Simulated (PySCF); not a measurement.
BrSi, charge +1, singlet, at a GFN2-xTB geometry (a state made from the parent by changing its charge).

Input for PySCF:
```python
from pyscf import gto, scf, dft

mol = gto.Mole()
mol.atom = '''
    Si   -0.00000000   -0.00000000   -1.52906762
    Br    0.00000000    0.00000000    0.61162705
'''
mol.basis = 'def2-svp'
mol.charge = 1
mol.verbose = 4
mol.build()

mf = dft.RKS(mol)
mf.xc = 'pbe'
mf.kernel()
```

Task: Give the number of basis functions at the level PySCF with PBE/def2-SVP.

Result: 50

Task: What HOMO energy does PBE/def2-SVP give?

Result: -14.52 eV

Task: What nuclear repulsion energy does PBE/def2-SVP give?

Result: 121.1274 Eh
